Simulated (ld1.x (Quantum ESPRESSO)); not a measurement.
## LDA (PZ) ultrasoft dataset for cerium, scalar-relativistic all-electron reference.

Ce, ultrasoft, made with ld1.x (Quantum ESPRESSO) 7.5 (LDA (PZ), scalar-relativistic). Core [Kr] 4d10, reference 4f1 5s2 5p6 5d1 6s1.75 6p0.25. Waves: 5s (bound): rcut 1.95, rcutus 2.45 bohr; 6s (bound): rcut 1.95, rcutus 2.45 bohr; 5p (bound): rcut 2.40, rcutus 2.95 bohr; 6p (bound): rcut 2.40, rcutus 2.95 bohr; 5d (bound): rcut 2.00, rcutus 2.80 bohr; 5d channel at 0.8 Ry: rcut 2.00, rcutus 2.80 bohr; 4f (bound): rcut 0.85, rcutus 1.05 bohr; 4f channel at -0.05 Ry: rcut 0.85, rcutus 1.05 bohr. Local part: all-electron potential smoothed inside 0.95 bohr (lloc = -1). Core correction: Bessel-smoothed model core, default radius (core density twice the valence density). Augmentation charge: PSQ, radius 0.95 bohr.

All-electron outer shells of the reference configuration (LDA (PZ), scalar-relativistic, ld1.x):

| shell | level (eV) | outermost node (bohr) | outermost maximum (bohr) |
| --- | --- | --- | --- |
| 4p | -210.92 | 0.33 | 0.62 |
| 4d | -110.73 | 0.31 | 0.66 |
| 5s | -41.02 | 0.75 | 1.37 |
| 5p | -23.59 | 0.81 | 1.53 |
| 4f | -5.90 | – | 0.71 |
| 6s | -4.06 | 1.81 | 3.68 |
| 5d | -3.42 | 0.92 | 2.18 |
| 6p | -1.56 | 2.15 | 4.84 |

What the tests gave:

```json
{
 "Ghost test": "ghost state, extra bound levels that the all-electron valence spectrum of the same l lacks: d at -53.9 eV (s, p not tested); a true bound ghost makes a file unfit for plane-wave use (spherical-Bessel basis up to 400 Ry, 20 bohr box)",
 "Configuration tests": "test run stopped at test 3 of 9 (negative rho)",
 "Lowest eigenvalue of the overlap operator": "-0.81 (p channel); it is negative, so in a basis up to 400 Ry S is not positive definite and the file is unfit for use",
 "Density cutoff estimated by the generator": "631 Ry"
}
```

Note: ghost state, extra bound levels that the all-electron valence spectrum of the same l lacks: d at -53.9 eV (s, p not tested). A true bound ghost makes a file unfit for plane-wave use. Its overlap operator is not positive definite in a basis up to 400 Ry (lowest eigenvalue s -0.02, p -0.81), so the file is unfit for use: the generalised eigenproblem breaks down once the basis is large enough, and its test numbers describe a broken file.

Generation and tests took about 1.9 s on one core of a shared server CPU.
